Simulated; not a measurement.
Family: H-ended zinc-blende AlP [110] rods of face-fused cages. Isolated molecules, 0 K electronic values unless said otherwise. Each species was relaxed from one start; no search for lower structures was made at this level.

Computed with PBE-D3(BJ)/def2-SVP. All candidates: neutral, multiplicity 1.

* **HOMO**: -4.76 eV
* **LUMO**: -3.54 eV
* **dipole moment**: 52.77 D

Task: Name which member has these values.
(A) Al19P19H44 rod of 8 cages
(B) Al23P23H52 rod of 10 cages
(C) Al7P7H20 rod of 2 cages
(D) Al15P15H36 rod of 6 cages

Result: A, Al19P19H44 rod of 8 cages. The others give Al23P23H52 rod of 10 cages: -4.55 eV, -3.75 eV, 68.41 D; Al7P7H20 rod of 2 cages: -6.14 eV, -1.97 eV, 7.46 D; Al15P15H36 rod of 6 cages: -5.34 eV, -2.85 eV, 27.09 D
